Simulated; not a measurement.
**Molecular dynamics of ClGaH₅Si**

input.yaml

```yaml
crystal:
  periodic: [false, false, false]
  atoms:
    - { symbol: Ga, position_ang: [-0.001153, -0.001297, 0.030988] }
    - { symbol: Cl, position_ang: [0.0, -0.001454, 2.514448] }
    - { symbol: H, position_ang: [1.396736, 0.000975, -0.71642] }
    - { symbol: H, position_ang: [-1.397886, 0.001026, -0.718654] }
    - { symbol: Si, position_ang: [0.001825, 2.9e-05, 4.888436] }
    - { symbol: H, position_ang: [-0.765188, -1.191627, 5.352409] }
    - { symbol: H, position_ang: [1.41514, -0.06657, 5.359202] }
    - { symbol: H, position_ang: [-0.649474, 1.258916, 5.35179] }
magnetization:
  spin_polarized: true
  initial_magnetization: 1
basis:
  gaussian: { orbitals: def2-SVP }
hamiltonian:
  xc: pbe0
md:
  timestep: 0.5
  n_steps: 200
  ensemble: nve
  temperature: 300.0
  initial_velocities: maxwell_boltzmann
  seed: 8171
```

Launched with:

```bash
$ dft run input.yaml --threads 4 --pin off --max-ram 5120MiB --backend cpu --events-out ev --progress --plain --runs-dir out
```

It starts at the highest image of a converged band. Of that band: A vibrational analysis at the climbing image gives 2 clearly imaginary modes (371i, 326i cm⁻¹): a point of higher order, so a lower path passes nearby.

Output, in part (one step line in 4, the closing report, with atoms numbered from 0):

```
md step     0: t =     0.00 fs  T =   300.0 K  F+E_penalty+E_count = -72830.68763601 eV  E_kin = 0.232668 eV  conserved = -72830.45496801 eV  (39 SCF iters)
md step     4: t =     2.00 fs  T =   218.0 K  F+E_penalty+E_count = -72830.62327704 eV  E_kin = 0.169062 eV  conserved = -72830.45421499 eV  (31 SCF iters)
md step     8: t =     4.00 fs  T =   136.5 K  F+E_penalty+E_count = -72830.55958020 eV  E_kin = 0.105849 eV  conserved = -72830.45373128 eV  (31 SCF iters)
md step    12: t =     6.00 fs  T =   196.7 K  F+E_penalty+E_count = -72830.60669886 eV  E_kin = 0.152581 eV  conserved = -72830.45411757 eV  (32 SCF iters)
md step    16: t =     8.00 fs  T =   287.5 K  F+E_penalty+E_count = -72830.67781207 eV  E_kin = 0.222971 eV  conserved = -72830.45484092 eV  (32 SCF iters)
md step    20: t =    10.00 fs  T =   228.4 K  F+E_penalty+E_count = -72830.63155087 eV  E_kin = 0.177160 eV  conserved = -72830.45439075 eV  (31 SCF iters)
md step    24: t =    12.00 fs  T =   164.9 K  F+E_penalty+E_count = -72830.58156451 eV  E_kin = 0.127926 eV  conserved = -72830.45363824 eV  (29 SCF iters)
md step    28: t =    14.00 fs  T =   270.4 K  F+E_penalty+E_count = -72830.66434128 eV  E_kin = 0.209706 eV  conserved = -72830.45463543 eV  (29 SCF iters)
md step    32: t =    16.00 fs  T =   310.6 K  F+E_penalty+E_count = -72830.69548085 eV  E_kin = 0.240863 eV  conserved = -72830.45461770 eV  (29 SCF iters)
md step    36: t =    18.00 fs  T =   252.1 K  F+E_penalty+E_count = -72830.64955870 eV  E_kin = 0.195545 eV  conserved = -72830.45401325 eV  (27 SCF iters)
md step    40: t =    20.00 fs  T =   254.6 K  F+E_penalty+E_count = -72830.65140577 eV  E_kin = 0.197493 eV  conserved = -72830.45391234 eV  (27 SCF iters)
md step    44: t =    22.00 fs  T =   348.6 K  F+E_penalty+E_count = -72830.72475199 eV  E_kin = 0.270344 eV  conserved = -72830.45440754 eV  (28 SCF iters)
md step    48: t =    24.00 fs  T =   396.5 K  F+E_penalty+E_count = -72830.76225624 eV  E_kin = 0.307535 eV  conserved = -72830.45472079 eV  (27 SCF iters)
md step    52: t =    26.00 fs  T =   349.3 K  F+E_penalty+E_count = -72830.72475970 eV  E_kin = 0.270873 eV  conserved = -72830.45388672 eV  (27 SCF iters)
md step    56: t =    28.00 fs  T =   407.8 K  F+E_penalty+E_count = -72830.77051309 eV  E_kin = 0.316242 eV  conserved = -72830.45427077 eV  (28 SCF iters)
md step    60: t =    30.00 fs  T =   492.0 K  F+E_penalty+E_count = -72830.83634152 eV  E_kin = 0.381603 eV  conserved = -72830.45473810 eV  (27 SCF iters)
md step    64: t =    32.00 fs  T =   468.0 K  F+E_penalty+E_count = -72830.81716109 eV  E_kin = 0.362963 eV  conserved = -72830.45419774 eV  (26 SCF iters)
md step    68: t =    34.00 fs  T =   457.2 K  F+E_penalty+E_count = -72830.80858946 eV  E_kin = 0.354576 eV  conserved = -72830.45401356 eV  (27 SCF iters)
md step    72: t =    36.00 fs  T =   518.0 K  F+E_penalty+E_count = -72830.85597583 eV  E_kin = 0.401712 eV  conserved = -72830.45426349 eV  (28 SCF iters)
md step    76: t =    38.00 fs  T =   573.8 K  F+E_penalty+E_count = -72830.89968853 eV  E_kin = 0.444997 eV  conserved = -72830.45469134 eV  (27 SCF iters)
md step    80: t =    40.00 fs  T =   522.9 K  F+E_penalty+E_count = -72830.85992257 eV  E_kin = 0.405578 eV  conserved = -72830.45434413 eV  (27 SCF iters)
md step    84: t =    42.00 fs  T =   484.5 K  F+E_penalty+E_count = -72830.82960544 eV  E_kin = 0.375792 eV  conserved = -72830.45381355 eV  (25 SCF iters)
md step    88: t =    44.00 fs  T =   567.4 K  F+E_penalty+E_count = -72830.89488523 eV  E_kin = 0.440056 eV  conserved = -72830.45482901 eV  (27 SCF iters)
md step    92: t =    46.00 fs  T =   539.6 K  F+E_penalty+E_count = -72830.87299540 eV  E_kin = 0.418468 eV  conserved = -72830.45452783 eV  (27 SCF iters)
md step    96: t =    48.00 fs  T =   445.6 K  F+E_penalty+E_count = -72830.79944841 eV  E_kin = 0.345576 eV  conserved = -72830.45387220 eV  (25 SCF iters)
md step   100: t =    50.00 fs  T =   459.4 K  F+E_penalty+E_count = -72830.81035602 eV  E_kin = 0.356304 eV  conserved = -72830.45405173 eV  (25 SCF iters)
md step   104: t =    52.00 fs  T =   541.2 K  F+E_penalty+E_count = -72830.87422767 eV  E_kin = 0.419741 eV  conserved = -72830.45448635 eV  (27 SCF iters)
md step   108: t =    54.00 fs  T =   562.1 K  F+E_penalty+E_count = -72830.89058436 eV  E_kin = 0.435954 eV  conserved = -72830.45463037 eV  (27 SCF iters)
md step   112: t =    56.00 fs  T =   515.5 K  F+E_penalty+E_count = -72830.85356048 eV  E_kin = 0.399766 eV  conserved = -72830.45379416 eV  (25 SCF iters)
md step   116: t =    58.00 fs  T =   613.7 K  F+E_penalty+E_count = -72830.93005623 eV  E_kin = 0.475934 eV  conserved = -72830.45412193 eV  (25 SCF iters)
md step   120: t =    60.00 fs  T =   770.1 K  F+E_penalty+E_count = -72831.05224757 eV  E_kin = 0.597277 eV  conserved = -72830.45497040 eV  (26 SCF iters)
md step   124: t =    62.00 fs  T =   764.6 K  F+E_penalty+E_count = -72831.04727307 eV  E_kin = 0.593000 eV  conserved = -72830.45427262 eV  (26 SCF iters)
md step   128: t =    64.00 fs  T =   755.4 K  F+E_penalty+E_count = -72831.03965384 eV  E_kin = 0.585837 eV  conserved = -72830.45381668 eV  (25 SCF iters)
md step   132: t =    66.00 fs  T =   871.3 K  F+E_penalty+E_count = -72831.13002493 eV  E_kin = 0.675746 eV  conserved = -72830.45427932 eV  (27 SCF iters)
md step   136: t =    68.00 fs  T =   985.6 K  F+E_penalty+E_count = -72831.21921797 eV  E_kin = 0.764384 eV  conserved = -72830.45483357 eV  (27 SCF iters)
md step   140: t =    70.00 fs  T =   948.9 K  F+E_penalty+E_count = -72831.19040729 eV  E_kin = 0.735914 eV  conserved = -72830.45449317 eV  (27 SCF iters)
md step   144: t =    72.00 fs  T =   881.4 K  F+E_penalty+E_count = -72831.13722812 eV  E_kin = 0.683543 eV  conserved = -72830.45368548 eV  (25 SCF iters)
md step   148: t =    74.00 fs  T =   967.7 K  F+E_penalty+E_count = -72831.20516316 eV  E_kin = 0.750507 eV  conserved = -72830.45465650 eV  (28 SCF iters)
md step   152: t =    76.00 fs  T =   981.9 K  F+E_penalty+E_count = -72831.21632952 eV  E_kin = 0.761541 eV  conserved = -72830.45478896 eV  (27 SCF iters)
md step   156: t =    78.00 fs  T =   860.5 K  F+E_penalty+E_count = -72831.12139007 eV  E_kin = 0.667338 eV  conserved = -72830.45405161 eV  (26 SCF iters)
md step   160: t =    80.00 fs  T =   797.4 K  F+E_penalty+E_count = -72831.07234234 eV  E_kin = 0.618460 eV  conserved = -72830.45388218 eV  (25 SCF iters)
md step   164: t =    82.00 fs  T =   845.1 K  F+E_penalty+E_count = -72831.10984216 eV  E_kin = 0.655399 eV  conserved = -72830.45444268 eV  (26 SCF iters)
md step   168: t =    84.00 fs  T =   848.9 K  F+E_penalty+E_count = -72831.11316393 eV  E_kin = 0.658348 eV  conserved = -72830.45481586 eV  (27 SCF iters)
md step   172: t =    86.00 fs  T =   733.1 K  F+E_penalty+E_count = -72831.02249542 eV  E_kin = 0.568532 eV  conserved = -72830.45396293 eV  (27 SCF iters)
md step   176: t =    88.00 fs  T =   716.3 K  F+E_penalty+E_count = -72831.00953607 eV  E_kin = 0.555541 eV  conserved = -72830.45399464 eV  (30 SCF iters)
md step   180: t =    90.00 fs  T =   791.9 K  F+E_penalty+E_count = -72831.06895682 eV  E_kin = 0.614175 eV  conserved = -72830.45478153 eV  (28 SCF iters)
md step   184: t =    92.00 fs  T =   757.5 K  F+E_penalty+E_count = -72831.04180318 eV  E_kin = 0.587454 eV  conserved = -72830.45434875 eV  (27 SCF iters)
md step   188: t =    94.00 fs  T =   696.7 K  F+E_penalty+E_count = -72830.99436801 eV  E_kin = 0.540366 eV  conserved = -72830.45400169 eV  (27 SCF iters)
md step   192: t =    96.00 fs  T =   717.1 K  F+E_penalty+E_count = -72831.01019792 eV  E_kin = 0.556119 eV  conserved = -72830.45407878 eV  (26 SCF iters)
md step   196: t =    98.00 fs  T =   792.3 K  F+E_penalty+E_count = -72831.06901081 eV  E_kin = 0.614448 eV  conserved = -72830.45456289 eV  (26 SCF iters)
md step   200: t =   100.00 fs  T =   795.6 K  F+E_penalty+E_count = -72831.07154713 eV  E_kin = 0.616999 eV  conserved = -72830.45454858 eV  (26 SCF iters)
Total energy: -72831.07158442 eV, -2676.4925140541 hartree
Atom 0 at     0.085431     0.022393    -0.147437 Å, force    -0.378611    -0.147234     1.783318 eV/Å
Atom 1 at    -0.345326    -0.137462     2.142131 Å, force     0.308308     0.123674    -1.841018 eV/Å
Atom 2 at     1.531350     0.442696    -0.481962 Å, force     0.218889     0.067260     0.024959 eV/Å
Atom 3 at    -1.106402    -0.310976    -1.080252 Å, force    -0.144567    -0.038297     0.041808 eV/Å
Atom 4 at     0.181517     0.140100     5.738197 Å, force    -1.176319    -0.266636     0.485069 eV/Å
Atom 5 at    -0.870981    -0.871917     5.257069 Å, force     0.393162     0.531267     0.279923 eV/Å
Atom 6 at     1.499537    -0.385850     5.446213 Å, force     0.867599    -0.240274    -0.272601 eV/Å
Atom 7 at     0.094906     0.370680     7.246592 Å, force    -0.088463    -0.029761    -0.501458 eV/Å
Dipole moment:     0.098114     0.058810    -0.690839 e Å
```

All steps were run. The conserved energy stayed within 0.17 meV per atom of its start (net change 0.052 meV per atom), so the integration is sound. The kinetic energy rose, since the run started high on the potential surface and went downhill. It ends in pieces (ClGaH2 + H3Si), so much of that is their flight and rotation, not heat. A run of 0.1 ps of so small a system gives no equilibrium averages.

Between its relaxed ends the band would form Cl2–Si5 and break Ga1–Cl2. These pairs go: Cl2–Si5 2.37 → 3.65 Å, Ga1–Cl2 2.48 → 2.34 Å. In the last frame they stand as before the step (other bonds may differ from the relaxed reactants and products). It ends as ClGaH2 + H3Si. Pairs count as bonded within 1.25 times the sum of covalent radii (0.12 Å more for H–H).

Last frame:

```xyz
8
Properties=species:S:1:pos:R:3
Ga 0.085 0.022 -0.147
Cl -0.345 -0.138 2.142
H 1.531 0.443 -0.482
H -1.106 -0.311 -1.080
Si 0.181 0.140 5.738
H -0.871 -0.872 5.257
H 1.500 -0.386 5.446
H 0.095 0.371 7.247
```

Time of the run: 4.5 min on 4 threads of Intel(R) Xeon(R) CPU @ 2.60GHz (Ice Lake), on a shared host, peak memory 0.32 GiB.
